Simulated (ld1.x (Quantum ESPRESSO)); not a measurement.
## Building the TM potential for silver (Ag) (LDA (PZ), scalar-relativistic).

silver (Ag), norm-conserving Troullier–Martins (Kleinman–Bylander form), made with ld1.x (Quantum ESPRESSO) 7.5 (LDA (PZ), scalar-relativistic). Core [Ar] 3d10, reference 4s2 4p6 4d10 5s1 5p0. Waves: 4p (bound): rc 1.25 bohr; 4d (bound): rc 2.05 bohr; 4s (bound): rc 1.05 bohr. Local part: the s channel. Core correction: none.

Occupied shells without a wave of their own: 5s. They enter only through the test configuration that unscreens the potential.

All-electron outer shells of the reference configuration (LDA (PZ), scalar-relativistic, ld1.x):

```csv
shell,level (eV),outermost node (bohr),outermost maximum (bohr)
3p,-557.22,0.15,0.32
3d,-358.91,–,0.27
4s,-95.08,0.44,0.82
4p,-58.67,0.44,0.87
4d,-7.66,0.43,1.04
5s,-4.72,1.11,2.49
5p,-0.85,1.25,3.67
```

Results:

```
Cutoffs needed           : 140 Ry and 230 Ry (the cutoffs (Ry, on a coarse ladder) from which the occupation-weighted sum of valence levels, in a spherical-Bessel basis at the reference potential, stays within 10 and 1 mRy of its value at 400 Ry)
Ghost test               : no extra level below or beside the all-electron valence levels (p, d, s, f tested) (spherical-Bessel basis up to 400 Ry, 20 bohr box)
Largest excitation error : -382 meV (all-electron minus pseudo) for 4s2 4p6 4d8 5s0 5p0, out of 7 test configurations
```

Generation and tests took about 2.7 s on one core of a shared server CPU.
